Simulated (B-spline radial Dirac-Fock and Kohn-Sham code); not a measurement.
X-ray scattering factor of Hs⁺

System: Hs⁺, configuration 1s2 2s2 2p6 3s2 3p6 3d10 4s2 4p6 4d10 4f14 5s2 5p6 5d10 5f14 6s2 6p6 6d5 7s2 (predicted ground configuration).

Input file task.json (cfg lists n, l and occupation; rrms is the nuclear radius in fm):

```json
{"items": [{
  "Z": 108,
  "q": 1,
  "cfg": [[1, 0, 2], [2, 0, 2], [2, 1, 6], [3, 0, 2], [3, 1, 6], [3, 2, 10], [4, 0, 2], [4, 1, 6], [4, 2, 10], [4, 3, 14], [5, 0, 2], [5, 1, 6], [5, 2, 10], [5, 3, 14], [6, 0, 2], [6, 1, 6], [6, 2, 5], [7, 0, 2]],
  "A": 269,
  "rrms": 5.9666,
  "do": ["scatter"],
  "s": [0.0, 0.05, 0.1, 0.15, 0.2, 0.25, 0.3, 0.35, 0.4, 0.45, 0.5, 0.6, 0.7, 0.8, 0.9, 1.0, 1.1, 1.2, 1.4, 1.6, 1.8, 2.0, 2.5, 3.0, 3.5, 4.0, 5.0, 6.0],
  "pz": [0, 0.1, 0.14, 0.2, 0.27, 0.38, 0.53, 0.74, 1.0, 1.5, 2.0, 2.8, 4.0, 5.5, 7.7, 11.0, 15.0, 21.0, 30.0, 41.0, 58.0],
  "hv_scatter": [8047.8, 10000, 17479.3, 20000, 30000, 100000, 200000, 500000]
}]}
```

Command: `python xray_run.py task.json out`

Calculated with a B-spline atomic structure program, using relativistic Hartree-Fock (Dirac-Fock) wave functions, averaged over the configuration. f₀ is the Fourier transform of the spherical electron density, S the Waller-Hartree incoherent function, and s = sin θ/λ.

| s (Å⁻¹) | f₀ | S |
| --- | --- | --- |
| 0 | 107.000 | 0.000 |
| 0.05 | 105.710 | 1.542 |
| 0.1 | 102.265 | 4.934 |
| 0.15 | 97.595 | 8.478 |
| 0.2 | 92.522 | 11.792 |
| 0.25 | 87.501 | 14.977 |
| 0.3 | 82.705 | 17.989 |
| 0.35 | 78.183 | 20.782 |
| 0.4 | 73.947 | 23.392 |
| 0.45 | 70.002 | 25.870 |
| 0.5 | 66.348 | 28.238 |
| 0.6 | 59.888 | 32.630 |
| 0.7 | 54.459 | 36.609 |
| 0.8 | 49.902 | 40.288 |
| 0.9 | 46.054 | 43.721 |
| 1 | 42.773 | 46.909 |
| 1.1 | 39.939 | 49.871 |
| 1.2 | 37.450 | 52.642 |
| 1.4 | 33.198 | 57.696 |
| 1.6 | 29.566 | 62.042 |
| 1.8 | 26.342 | 65.633 |
| 2 | 23.475 | 68.596 |
| 2.5 | 17.997 | 74.493 |
| 3 | 14.766 | 79.410 |
| 3.5 | 12.872 | 83.621 |
| 4 | 11.453 | 87.049 |
| 5 | 8.889 | 91.877 |
| 6 | 6.880 | 95.087 |

f₀ starts at the number of electrons, 107, and has fallen to half at s ≈ 0.72 Å⁻¹. The sum of ⟨r²⟩ over the electrons is 72.24 bohr².
